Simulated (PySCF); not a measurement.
# Two-component Hartree-Fock for Rn⁴¹⁺ (radon, charge +41)

Start: [Kr] 4d9; 4d3/2 filled at m_j = -3/2, -1/2, +1/2, +3/2; 4d5/2 filled at m_j = -3/2, -1/2, +1/2, +3/2, +5/2. Calculated with PySCF 2.14 in an even-tempered Gaussian basis (16 s from 5 bohr⁻², ratio 2.8; 14 p from 6.5 bohr⁻², ratio 2.8; 9 d from 6.5 bohr⁻², ratio 2.8; 3 f from 29 bohr⁻², ratio 3): generalised Hartree-Fock with the X2C-1e Hamiltonian and a Gaussian nucleus; one run each with spin-orbit coupling (SO) switched off, then screened by Boettger's factors.

```csv
spinor shell,electrons,"ε, spin-free (eV)","ε, screened SO (eV)",weight of nominal j (screened SO),"rms radius, screened SO (bohr)"
1s1/2,2,-100771.9,-100720.4,1.000,0.0169
2s1/2,2,-19987.4,-19971.0,1.000,0.0684
2p1/2,2,-17251.6,-19257.3,1.000,0.0576
2p3/2,4,-17251.6,-16502.3,1.000,0.0664
3s1/2,2,-6310.5,-6305.1,1.000,0.173
3p1/2,2,-5522.4,-5985.9,1.000,0.165
3p3/2,4,-5522.4,-5344.4,1.000,0.182
3d3/2,4,-4758.7,-4837.8,1.000,0.158
3d5/2,6,-4758.7,-4702.3,1.000,0.163
4s1/2,2,-2706.2,-2704.4,1.000,0.358
4p1/2,2,-2415.2,-2560.9,1.000,0.358
4p3/2,4,-2415.2,-2358.0,1.000,0.390
4d3/2,4,-2113.8,-2137.5,0.998,0.375
4d5/2,5,-2113.8,-2096.7,0.998,0.383
```

```
   quantity     spin-free   screened SO
E (hartree)  -22504.05787  -22557.31600
        M_J           5/2           5/2
       ⟨J²⟩         8.750         8.750
       ⟨L²⟩         6.000         6.168
       ⟨S²⟩         0.750         0.918
```

Each row is a mean over spinors that exchange with the open shell spreads, by up to 17.296 eV (4p3/2).

Breit and QED terms are absent; they matter most for the inner s and p1/2 levels.

Densities and radii are taken from the X2C orbitals without a picture-change correction, which distorts them close to the nucleus.

Without spin-orbit coupling the j labels of p, d and f shells carry no meaning; the spin-free column gives the mean over the occupied spinors of each nl shell.
